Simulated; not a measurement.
# Molecular dynamics of C3H12Si

The input (input.yaml):

```yaml
crystal:
  periodic: [false, false, false]
  atoms:
    - { symbol: Si, position_ang: [-0.0436, 0.0736, -0.4265] }
    - { symbol: C, position_ang: [-1.0175, 1.0153, 1.2686] }
    - { symbol: C, position_ang: [-0.6679, -1.6506, -0.8939] }
    - { symbol: C, position_ang: [1.7665, 0.5872, -0.6098] }
    - { symbol: H, position_ang: [-0.7195, 0.9179, -1.4654] }
    - { symbol: H, position_ang: [-0.1084, -0.052, 1.3707] }
    - { symbol: H, position_ang: [0.5367, -0.7594, 1.1573] }
    - { symbol: H, position_ang: [-1.5971, 1.8079, 0.7904] }
    - { symbol: H, position_ang: [-1.758, 0.4117, 1.7925] }
    - { symbol: H, position_ang: [-0.3837, 1.541, 1.984] }
    - { symbol: H, position_ang: [-0.0565, -2.4537, -0.4966] }
    - { symbol: H, position_ang: [-1.6826, -1.7986, -0.5387] }
    - { symbol: H, position_ang: [-0.6888, -1.7555, -1.9735] }
    - { symbol: H, position_ang: [2.0087, 1.3953, 0.0721] }
    - { symbol: H, position_ang: [1.9558, 0.9466, -1.615] }
    - { symbol: H, position_ang: [2.4561, -0.2266, -0.4162] }
magnetization:
  spin_polarized: true
basis:
  gaussian: { orbitals: "6-31G" }
hamiltonian:
  xc: b3lyp
  dispersion: d4
md:
  timestep: 0.5
  n_steps: 150
  ensemble: nve
  temperature: 1000.0
  initial_velocities: maxwell_boltzmann
  seed: 424010
```

Run as:

```bash
$ dft run input.yaml --threads 1 --pin off --max-ram 2048MiB --backend cpu --events-out ev --progress --plain --runs-dir out
```

It starts from a rough guess of a transition structure, not a stationary point.

Output, in part (step lines, the closing report, with atoms numbered from 0):

```
md step     0: t =     0.00 fs  T =  1000.0 K  F+E_penalty+E_count = -11180.47805254 eV  E_kin = 1.809640 eV  conserved = -11178.66841255 eV  (27 SCF iters)
[... lines left out ...]
Total energy: -11182.81913380 eV, -410.9610231802 hartree
Atom 0 at    -0.346823     0.529211    -0.851411 Å, force     1.626464    -0.397604     0.603839 eV/Å
Atom 1 at    -0.919438     1.023467     0.910036 Å, force    -1.810215    -0.198954     0.494261 eV/Å
Atom 2 at    -0.635888    -1.473577    -0.847172 Å, force     1.253600     1.185903     0.025546 eV/Å
Atom 3 at     1.654509     0.495301    -0.500082 Å, force    -0.934303    -1.308131    -0.524695 eV/Å
Atom 4 at    -0.815781     1.414608    -2.072225 Å, force     0.219879    -0.722901     0.793890 eV/Å
Atom 5 at     3.737164    -6.710769     8.463702 Å, force     1.907342    -1.418346    -0.615447 eV/Å
Atom 6 at     4.383350    -7.191292     8.255197 Å, force    -1.907356     1.418355     0.615433 eV/Å
Atom 7 at    -1.455605     0.107538     1.190574 Å, force     0.190779    -0.219594     0.459207 eV/Å
Atom 8 at    -0.187974     1.234110     1.691200 Å, force     0.530195    -0.092148    -0.428508 eV/Å
Atom 9 at    -1.714354     1.756619     1.069459 Å, force     0.057054     0.514750    -0.542303 eV/Å
Atom 10 at    -0.208185    -1.791458     0.122365 Å, force    -0.130331     0.177419    -0.209939 eV/Å
Atom 11 at    -1.601749    -1.921158    -0.943487 Å, force    -0.979523     0.090622    -0.137387 eV/Å
Atom 12 at     0.012689    -1.883895    -1.621287 Å, force     0.061417    -0.155524    -0.219009 eV/Å
Atom 13 at     2.268529     1.380606    -0.662809 Å, force    -0.231278     0.197832     0.142169 eV/Å
Atom 14 at     2.049480    -0.328358    -1.123483 Å, force     0.131498     0.333630    -0.047474 eV/Å
Atom 15 at     1.728077     0.102156     0.539667 Å, force     0.014778     0.594691    -0.409583 eV/Å
Dipole moment:    -0.055021    -0.079203     0.048747 e Å
```

The steps, from the saved trajectory:

```json
{"time (fs)": "0.0", "T (K)": "1000", "potential energy less start (eV)": "0.000", "conserved less start (meV/atom)": "0.00"}
{"time (fs)": "2.5", "T (K)": "1120", "potential energy less start (eV)": "-0.215", "conserved less start (meV/atom)": "0.21"}
{"time (fs)": "5.0", "T (K)": "1420", "potential energy less start (eV)": "-0.759", "conserved less start (meV/atom)": "0.10"}
{"time (fs)": "7.5", "T (K)": "1653", "potential energy less start (eV)": "-1.180", "conserved less start (meV/atom)": "0.05"}
{"time (fs)": "10.0", "T (K)": "1849", "potential energy less start (eV)": "-1.537", "conserved less start (meV/atom)": "0.00"}
{"time (fs)": "12.5", "T (K)": "1945", "potential energy less start (eV)": "-1.708", "conserved less start (meV/atom)": "0.16"}
{"time (fs)": "15.0", "T (K)": "2164", "potential energy less start (eV)": "-2.106", "conserved less start (meV/atom)": "0.08"}
{"time (fs)": "17.5", "T (K)": "2217", "potential energy less start (eV)": "-2.200", "conserved less start (meV/atom)": "0.15"}
{"time (fs)": "20.0", "T (K)": "2367", "potential energy less start (eV)": "-2.473", "conserved less start (meV/atom)": "0.05"}
{"time (fs)": "22.5", "T (K)": "2362", "potential energy less start (eV)": "-2.461", "conserved less start (meV/atom)": "0.23"}
{"time (fs)": "25.0", "T (K)": "2228", "potential energy less start (eV)": "-2.220", "conserved less start (meV/atom)": "0.09"}
{"time (fs)": "27.5", "T (K)": "2128", "potential energy less start (eV)": "-2.039", "conserved less start (meV/atom)": "0.14"}
{"time (fs)": "30.0", "T (K)": "2135", "potential energy less start (eV)": "-2.049", "conserved less start (meV/atom)": "0.29"}
{"time (fs)": "32.5", "T (K)": "2246", "potential energy less start (eV)": "-2.257", "conserved less start (meV/atom)": "-0.11"}
{"time (fs)": "35.0", "T (K)": "2091", "potential energy less start (eV)": "-1.969", "conserved less start (meV/atom)": "0.30"}
{"time (fs)": "37.5", "T (K)": "2297", "potential energy less start (eV)": "-2.346", "conserved less start (meV/atom)": "0.01"}
{"time (fs)": "40.0", "T (K)": "2293", "potential energy less start (eV)": "-2.337", "conserved less start (meV/atom)": "0.15"}
{"time (fs)": "42.5", "T (K)": "2413", "potential energy less start (eV)": "-2.557", "conserved less start (meV/atom)": "-0.03"}
{"time (fs)": "45.0", "T (K)": "2333", "potential energy less start (eV)": "-2.410", "conserved less start (meV/atom)": "0.19"}
{"time (fs)": "47.5", "T (K)": "2391", "potential energy less start (eV)": "-2.518", "conserved less start (meV/atom)": "-0.03"}
{"time (fs)": "50.0", "T (K)": "2272", "potential energy less start (eV)": "-2.298", "conserved less start (meV/atom)": "0.25"}
{"time (fs)": "52.5", "T (K)": "2400", "potential energy less start (eV)": "-2.535", "conserved less start (meV/atom)": "-0.08"}
{"time (fs)": "55.0", "T (K)": "2223", "potential energy less start (eV)": "-2.209", "conserved less start (meV/atom)": "0.20"}
{"time (fs)": "57.5", "T (K)": "2107", "potential energy less start (eV)": "-2.002", "conserved less start (meV/atom)": "0.14"}
{"time (fs)": "60.0", "T (K)": "2118", "potential energy less start (eV)": "-2.024", "conserved less start (meV/atom)": "0.02"}
{"time (fs)": "62.5", "T (K)": "2079", "potential energy less start (eV)": "-1.948", "conserved less start (meV/atom)": "0.30"}
{"time (fs)": "65.0", "T (K)": "2174", "potential energy less start (eV)": "-2.123", "conserved less start (meV/atom)": "0.04"}
{"time (fs)": "67.5", "T (K)": "2187", "potential energy less start (eV)": "-2.146", "conserved less start (meV/atom)": "0.15"}
{"time (fs)": "70.0", "T (K)": "2277", "potential energy less start (eV)": "-2.308", "conserved less start (meV/atom)": "0.17"}
{"time (fs)": "72.5", "T (K)": "2196", "potential energy less start (eV)": "-2.161", "conserved less start (meV/atom)": "0.22"}
{"time (fs)": "75.0", "T (K)": "2293", "potential energy less start (eV)": "-2.341", "conserved less start (meV/atom)": "-0.05"}
```

The run went to its last step. The conserved energy stayed within 0.37 meV per atom of its start (net change -0.05 meV per atom), so the integration is sound. The system heated up, since it started high on the potential surface and ran downhill. A run of 0.075 ps of so small a system gives no equilibrium averages. The orbitals stay closed-shell, which can raise the energy where a bond breaks towards radicals; this wasn't checked here. Limits of this set-up: no polarisation functions.

The step under study would form Si1–H7, C2–H6 and break Si1–C2, H6–H7. These pairs go: Si1–H7 1.88 → 12.84 Å, C2–H6 1.41 → 11.77 Å, Si1–C2 2.17 → 1.92 Å, H6–H7 0.98 → 0.83 Å. In the last frame they stand as before the step (other bonds may differ from the relaxed reactants and products). It ends as C3H10Si + H2. Pairs count as bonded within 1.25 times the sum of covalent radii (0.12 Å more for H–H).

Last frame:

```xyz
16
Properties=species:S:1:pos:R:3
Si -0.347 0.529 -0.851
C -0.919 1.024 0.910
C -0.636 -1.474 -0.847
C 1.655 0.495 -0.500
H -0.816 1.415 -2.072
H 3.737 -6.711 8.464
H 4.383 -7.191 8.255
H -1.456 0.107 1.191
H -0.188 1.234 1.691
H -1.714 1.757 1.069
H -0.208 -1.792 0.122
H -1.602 -1.921 -0.944
H 0.013 -1.884 -1.621
H 2.268 1.381 -0.663
H 2.050 -0.328 -1.123
H 1.728 0.102 0.540
```

The run took 10 min on 1 thread of Intel(R) Xeon(R) Platinum 8488C (Sapphire Rapids), on a shared host, peak memory 0.22 GiB.
